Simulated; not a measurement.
Consider the substitution at a C–C bond: `C=CC1(C=C)CC1` + `OBS` → `C=CSBO` + `C=CC1CC1`.

Computed with an electronic-structure code on PBE0-D4/def2-TZVP structures; ΔE is electronic, products minus reactants. CBS: MP2 limit from def2 TZ/QZ plus the TZ coupled-cluster correction, frozen cores. Functionals use def2-TZVPP. B3LYP here is the variant with VWN-RPA as its local correlation; programs differ in this. One conformer a species, not always the lowest.

Q: Is it downhill or uphill in electronic energy at CCSD(T)/CBS, and by how much? (Estimate.)

A: Computed: Uphill: ΔE = +18.4 kJ/mol.

Q: What do these levels give: PBE-D4, B3LYP-D4, ωB97M-V, B2PLYP, r2SCAN, HF/def2-TZVPP? (An estimate is asked.)

A: Computed: PBE-D4 7.5, B3LYP-D4 10.3, ωB97M-V 16.9, B2PLYP 11.0, r2SCAN 8.1, HF/def2-TZVPP 13.7 kJ/mol.

Largest T1 diagnostic among the species: 0.014.

From PBE to PBE0 (25 % exact exchange), in def2-TZVPP and without D4, ΔE moves by +4.5 kJ/mol. The D4 term adds +5.5 kJ/mol with B3LYP and +3.4 kJ/mol with PBE0; it sums over pairs of atoms, weighted by their polarisabilities, and B3LYP, whose exchange is more repulsive, gets the larger term.

Wall-clock times of runs on species here: PBE0-D4/def2-TZVP vibrational analysis (2 runs), 20 s to 3 min each. They ran on 2 to 4 threads of Intel Xeon Platinum 8259CL (where recorded). Some shared hosts; development build.
